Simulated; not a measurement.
The numbers below are computed, except where a source is named.
Task: The mean radii <r> (bohr) of the occupied orbitals of an atom or ion are listed with their occupations. Level of theory: scalar-relativistic Kohn-Sham, TASK exchange with Perdew-Wang LDA correlation, spin-polarised, spherical densities, finite nucleus; meta-GGA in the generalised Kohn-Sham scheme; Fermi nuclear charge, rms radius of each element as measured or else 0.836 A^(1/3) + 0.57 fm (a radial shooting solver on a logarithmic mesh with Libxc functionals).

orbital  occ.       <r>
1s up       1  0.008966
1s down     1  0.008966
2s up       1   0.03774
2s down     1   0.03774
2p up       3   0.03922
2p down     3   0.03922
3s up       1   0.09924
3s down     1   0.09924
3p up       3    0.1106
3p down     3    0.1106
3d up       5    0.1026
3d down     5    0.1026
4s up       1    0.2116
4s down     1    0.2116
4p up       3    0.2416
4p down     3    0.2416
4d up       5    0.2500
4d down     5    0.2500
4f up       7    0.2362
4f down     7    0.2362
5s up       1    0.4150
5s down     1    0.4150
5p up       3    0.4862
5p down     3    0.4862
5d up       5    0.5448
5d down     5    0.5448
6s up       1    0.8237
6s down     1    0.8238
5f up       7    0.6256
5f down     7    0.6256
6p up       3     1.028
6p down     3     1.028
6d up       5     1.354
6d down     5     1.349
7s up       1     1.891
7s down     1     1.882
7p up       3     2.787
7p down     2     2.799

Name the element and its charge. Open shells, if any, are filled with parallel spins first.

Result: Z = 117, tennessine, charge 0: Ts in [Rn] 5f14 6d10 7s2 7p5. The 1s radius gives Z: for a bare nucleus <r> = (2 gamma + 1)/(2Z) with gamma = sqrt(1 - (Z/c)^2), 0.008723 bohr for Z = 117, and screening makes it slightly larger (0.008966 here). The occupations add up to 117, and the charge is Z minus that.

Timing: the calculation behind this needed 0.37 s on one thread (processor not recorded).
